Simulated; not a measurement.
Neutral protactinium inside a hard spherical wall (all orbitals vanish at R), configuration held at [Rn] 5f2 6d1 7s2 and not refilled when levels cross. All-electron calculation, scalar-relativistic Kohn-Sham, r2SCAN, spin-polarised, spherical densities, finite nucleus; open shells are filled with parallel spins first (spin-orbit coupling, left out, can overturn this in heavy ions); meta-GGA in the generalised Kohn-Sham scheme; Fermi nuclear charge, rms radius 5.6995 fm. Program: a radial shooting solver on a logarithmic mesh with Libxc functionals. Eigenvalues in eV for spin up, with the zero of energy where the potential of the charges vanishes at infinity; a dash marks a level that is unbound or too diffuse for the functional's potential to be trusted. A positive occupied level is held by the wall or, in an anion where self-interaction has pushed it up, behind a barrier. The pressure on the wall is -dE/dV.

R (bohr)  E (hartree)  kinetic (hartree)    e(6p)   e(7s)   e(6d)   e(5f)  e(7p, empty)  e(7d, empty)  pressure (GPa)
free      -27193.8328          31802.071  -23.729  -4.495  -2.735  -2.703        -1.138             -               0
12        -27193.8324          31802.075  -23.696  -4.471  -2.707  -2.670        -1.042         2.244         0.00619
10        -27193.8299          31802.099  -23.560  -4.366  -2.590  -2.534        -0.778         3.528          0.0668
8         -27193.8118          31802.225  -22.999  -3.873  -2.094  -1.966         0.250         6.581           0.739
6         -27193.6846          31802.867  -21.145  -1.540  -0.231  -0.012         4.498        15.530            9.50
4         -27192.4853          31808.027  -14.328  13.828   8.950   7.829        27.850        51.562             252
3.5       -27191.1716          31813.453   -9.243  27.626  16.455  13.528        46.427        76.383             729
3         -27188.1269          31825.264    0.631  55.176  31.105  23.616        81.169        120.03            2390
2         -27157.2427          31930.633   79.415  253.49  140.15  82.434        310.51        382.68           46600

Cost: 9 timed runs behind this needed 0.32 to 0.45 s of wall time each (median 0.39 s), on one thread (processor not recorded).
